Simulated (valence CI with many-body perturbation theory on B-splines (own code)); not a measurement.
Mc CX: electric-dipole lines

Level of theory: configuration interaction combined with many-body perturbation theory (CI+MBPT): four valence electrons over a frozen Dirac-Fock core [He], a basis of 11 s, 11 p, 10 d, 8 f, 5 g, 2 h functions for each j, with the one-electron correlation potential Σ1 (screened to all orders), the two-electron term Σ2, the three-electron term Σ3, Breit, model QED; selected single and double excitations, second order for the rest, scaled by the run's own slope (own B-spline code, finite nucleus).

The last digits are not significant, and no measured levels were compared; by estimate large intervals hold to a few tenths of a per cent, small ones and those within an open d or f shell to about a per cent. Among the levels kept, up to 2000 cm⁻¹ of a level comes from second order outside the variational space, and about a tenth of that is noise between levels of different J, which matters for small intervals. The start configuration was taken from a lighter ion of the sequence.

Lines 51 to 100 of 517 in falling wavelength, among levels below 375410 × 10³ cm⁻¹, chosen from the strongest by gf and those to the six lowest levels. Wavelengths and rates use the calculated energies. Electric multipoles are in the length gauge, E1 and E2 with the static RPA response of the core. Weak lines are less certain than strong ones. Lines between different terms over intervals too small for the method are left out, as are lines whose strength nearly cancels. The highest levels of a list are the least certain.

Levels are named by their leading jj configuration (3d3/2^4 stands for four electrons in 3d with j = 3/2), which in mixed levels can hold well under half, so a name can repeat and another be missing. Letters in brackets count levels of one name in rising energy.

```csv
λ vac (nm),Upper,Lower,A (s⁻¹),log gf,Branch %
3.325,(2s^2 2p1/2 4d5/2) J=2,(2s^2 2p1/2 4p3/2) J=1,6.46e+11,-0.27,0.0
3.033,(2p1/2 2p3/2^3) J=1,(2s 2p3/2^3) J=1,3.75e+09,-2.81,0.0
2.985,(2p1/2 2p3/2^3) J=2,(2s 2p3/2^3) J=1,1.18e+10,-2.10,0.0
2.790,(2s 2p1/2^2 4p1/2) J=1,(2s^2 2p1/2 4p1/2) J=0,9.75e+09,-2.47,0.0
2.734,(2s 2p1/2 2p3/2^2) J=1 [a],(2s^2 2p3/2^2) J=0,4.66e+09,-2.81,0.0
2.722,(2s 2p1/2 2p3/2^2) J=1 [b],(2s^2 2p3/2^2) J=0,1.10e+10,-2.43,0.0
2.689,(2s 2p1/2^2 3d3/2) J=2,(2s^2 2p1/2 3d3/2) J=1,1.55e+10,-2.07,0.0
2.684,(2s 2p1/2^2 3d3/2) J=1,(2s^2 2p1/2 3d3/2) J=1,3.26e+09,-2.98,0.0
2.657,(2s 2p1/2^2 4d3/2) J=2,(2s^2 2p1/2 4d3/2) J=1,2.28e+10,-1.92,0.0
2.657,(2s 2p1/2^2 4d3/2) J=1,(2s^2 2p1/2 4d3/2) J=1,3.54e+09,-2.95,0.0
2.646,(2s 2p1/2^2 3d5/2) J=3,(2s^2 2p1/2 3d5/2) J=2,2.44e+10,-1.75,0.0
2.645,(2s 2p1/2^2 3d5/2) J=3,(2s^2 2p1/2 3d5/2) J=3,1.44e+10,-1.98,0.0
2.613,(2s 2p1/2^2 4s) J=1,(2s^2 2p1/2 4s) J=1,1.93e+10,-2.23,0.0
2.605,(2s 2p1/2^2 4p3/2) J=2,(2s^2 2p1/2 4p3/2) J=2,2.37e+10,-1.92,0.0
2.596,(2s 2p1/2^2 4p3/2) J=2,(2s^2 2p1/2 4p3/2) J=1,5.02e+10,-1.60,0.0
2.596,(2s 2p1/2^2 4d3/2) J=2,(2s^2 2p1/2 4d3/2) J=2,1.84e+10,-2.03,0.0
2.596,(2s 2p1/2^2 4d3/2) J=1,(2s^2 2p1/2 4d3/2) J=2,3.20e+10,-2.01,0.0
2.596,(2s 2p1/2^2 4s) J=1,(2s^2 2p1/2 4s) J=0,4.70e+09,-2.85,0.0
2.587,(2s 2p1/2^2 3p3/2) J=2,(2s^2 2p1/2 3p3/2) J=1,1.32e+10,-2.18,0.0
2.584,(2s 2p1/2^2 4p3/2) J=1,(2s^2 2p1/2 4p3/2) J=2,2.88e+10,-2.06,0.0
2.581,(2s 2p1/2^2 3s) J=1,(2s^2 2p1/2 3s) J=1,2.18e+10,-2.19,0.0
2.577,(2s 2p1/2^2 3s) J=1,(2s^2 2p1/2 3s) J=0,5.46e+09,-2.79,0.0
2.576,(2s 2p1/2^2 4p1/2) J=0,(2s^2 2p1/2 4p1/2) J=1,5.14e+10,-2.29,0.0
2.575,(2s 2p1/2^2 4p3/2) J=1,(2s^2 2p1/2 4p3/2) J=1,4.61e+09,-2.86,0.0
2.565,(2s 2p1/2^2 4p1/2) J=1,(2s^2 2p1/2 4p1/2) J=1,2.12e+10,-2.20,0.0
2.563,(2s 2p1/2^2 3p3/2) J=2,(2s^2 2p1/2 3p3/2) J=2,1.62e+10,-2.10,0.0
2.550,(2s 2p1/2^2 3d3/2) J=2,(2s^2 2p1/2 3d3/2) J=2,1.72e+10,-2.08,0.0
2.545,(2s 2p1/2^2 3d3/2) J=1,(2s^2 2p1/2 3d3/2) J=2,3.25e+10,-2.02,0.0
2.512,(2s 2p1/2^2 3d5/2) J=2,(2s^2 2p1/2 3d5/2) J=2,6.70e+09,-2.50,0.0
2.512,(2s 2p1/2^2 3d5/2) J=2,(2s^2 2p1/2 3d5/2) J=3,3.26e+10,-1.81,0.0
2.489,(2s 2p1/2^2 3p3/2) J=1,(2s^2 2p1/2 3p3/2) J=1,7.50e+09,-2.68,0.0
2.473,(2s 2p1/2^2 4s) J=0,(2s^2 2p1/2 4s) J=1,2.88e+10,-2.58,0.0
2.472,(2s 2p1/2^2 2p3/2) J=2,(2s^2 2p1/2 2p3/2) J=2,2.00e+10,-2.04,11.6
2.467,(2s 2p1/2^2 3p3/2) J=1,(2s^2 2p1/2 3p3/2) J=2,3.41e+10,-2.03,0.0
2.447,(2s 2p1/2^2 3p1/2) J=1,(2s^2 2p1/2 3p1/2) J=1,2.62e+10,-2.15,0.0
2.439,(2s 2p1/2^2 2p3/2) J=2,(2s^2 2p1/2 2p3/2) J=1,2.14e+10,-2.02,12.4
2.390,(2s 2p1/2^2 3p1/2) J=0,(2s^2 2p1/2 3p1/2) J=1,6.99e+10,-2.22,0.1
2.305,(2p1/2^2 2p3/2^2) J=2,(2s 2p1/2 2p3/2^2) J=1 [b],7.78e+09,-2.51,0.0
2.296,(2p1/2^2 2p3/2^2) J=2,(2s 2p1/2 2p3/2^2) J=1 [a],1.75e+10,-2.16,0.0
2.274,(2p1/2^2 2p3/2^2) J=2,(2s 2p1/2 2p3/2^2) J=2 [b],2.87e+10,-1.95,0.0
2.156,(2s 2p1/2 2p3/2^2) J=2 [b],(2s^2 2p3/2^2) J=2,2.14e+10,-2.13,0.0
2.137,(2s 2p1/2 2p3/2^2) J=1 [a],(2s^2 2p3/2^2) J=2,2.22e+10,-2.34,0.0
2.131,(2s 2p1/2^2 3s) J=0,(2s^2 2p1/2 3s) J=1,1.84e+10,-2.90,0.0
2.130,(2s 2p1/2 2p3/2^2) J=1 [b],(2s^2 2p3/2^2) J=2,1.01e+10,-2.69,0.0
2.123,(2p1/2 2p3/2^3) J=1,(2s 2p3/2^3) J=2,5.38e+10,-1.96,0.0
2.100,(2p1/2 2p3/2^3) J=2,(2s 2p3/2^3) J=2,3.43e+10,-1.95,0.0
1.958,(2s^2 2p3/2 3s) J=2,(2s^2 2p1/2 4p3/2) J=2,9.25e+08,-3.58,0.0
1.953,(2s^2 2p3/2 3s) J=2,(2s^2 2p1/2 4p3/2) J=1,2.61e+09,-3.13,0.0
1.901,(2s^2 2p3/2 3s) J=1,(2s^2 2p1/2 4p3/2) J=2,3.06e+07,-5.30,0.0
1.896,(2s^2 2p3/2 3s) J=1,(2s^2 2p1/2 4p3/2) J=1,1.10e+08,-4.75,0.0
```

Cost: a run of the calculation behind this took 1.8 min on one thread of Arm Neoverse V2. The host was shared with other jobs, which can slow a run.
